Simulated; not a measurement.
Results of a calculation; reference values are marked as such.
Mn3+, 22 electrons, occupied as [Ar] 3d4.

Code: a radial shooting solver on a logarithmic mesh with Libxc functionals. Model: scalar-relativistic Kohn-Sham, SCAN, spin-polarised, spherical densities, finite nucleus; open shells are filled with parallel spins first; meta-GGA in the generalised Kohn-Sham scheme; Fermi nuclear charge, rms radius 3.7057 fm.

Energy parts (hartree):
total: -1156.75451
kinetic: 1169.65186
electron-nucleus: -2732.15580
Hartree: 457.30399
exchange-correlation: -51.55456

Orbitals (lengths in bohr, moments of r in powers of bohr):
| orbital | occ. | eigenvalue (hartree) | <r> |
|---|---|---|---|
| 1s down | 1 | -238.4771 | 0.06092 |
| 1s up | 1 | -238.4763 | 0.06092 |
| 2s up | 1 | -29.05869 | 0.2791 |
| 2s down | 1 | -28.95741 | 0.2784 |
| 2p up | 3 | -24.76017 | 0.2473 |
| 2p down | 3 | -24.68476 | 0.2465 |
| 3s up | 1 | -4.67622 | 0.8420 |
| 3s down | 1 | -4.44763 | 0.8474 |
| 3p up | 3 | -3.46473 | 0.8861 |
| 3p down | 3 | -3.23987 | 0.8936 |
| 3d up | 4 | -1.58471 | 1.028 |

The highest occupied level is 3d up at -43.122 eV. The density falls to 0.001 e/bohr^3 at r = 2.72 bohr. The electron density at the nucleus is 1.324e+04 e/bohr^3 (large components only). For comparison, the ionisation energy in NIST's Atomic Spectra Database is 51.2 eV (semi-empirical). In exact Kohn-Sham theory the highest level is minus the ionisation energy, but local and semilocal functionals leave it too shallow, through self-interaction and a potential that decays too fast; potentials with the right tail come closer. Summed over all electrons, <r^2> = 13.12 bohr^2, which gives a Langevin (diamagnetic) susceptibility term of -10.4 x 10^-6 cm^3/mol. Spin moment in Bohr magnetons: 4. The spin density at the nucleus is -1.136 e/bohr^3 (1s 0.004, 2s -2.818, 3s 1.677).

Empty levels of this run are not shown, since the potential may be unsettled where no density lies.

Run time: the run behind this took 0.19 s on one thread (processor not recorded).
